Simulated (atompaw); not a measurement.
Np (Z = 93): PAW (atompaw) pseudisation with PBE, scalar-relativistic reference atom.

```
Element                 : neptunium
Generator               : atompaw 4.2.0.5
Type                    : PAW
Functional              : PBE
Relativity              : scalar-relativistic
Frozen core             : [Xe] 4f14 5d10
Valence charge          : 15
Reference configuration : 5f4 6s2 6p6 6d1 7s1.75 7p0.25
Partial waves           : 6s (bound): rc 2.00 bohr; 7s (bound): rc 3.00 bohr; 6p (bound): rc 2.50 bohr; 7p (bound): rc 3.00 bohr; 6d (bound): rc 3.00 bohr; 6d channel at 4.9 Ry: rc 3.00 bohr; 5f (bound): rc 3.00 bohr; 5f channel at 3.35 Ry: rc 3.00 bohr
Local potential         : troulliermartins scheme with l = 4 at 1 Ry, radius 2.30 bohr
Core correction         : smooth core density matched at 1.55 bohr
Augmentation charge     : besselshape compensation charge, radius 2.60 bohr; PAW radius 3.00 bohr; waves and projectors: custom rrkj vanderbiltortho
```

(1) Is a potential produced?

Results:

(1) No. atompaw 4.2.0.5 stopped with "atompaw: The overlap operator has at least one negative eigenvalue!": the overlap operator built from these waves and projectors is not positive definite.

Timing: the atompaw run behind this lasted 9.2 s of wall time on one thread (processor not recorded).
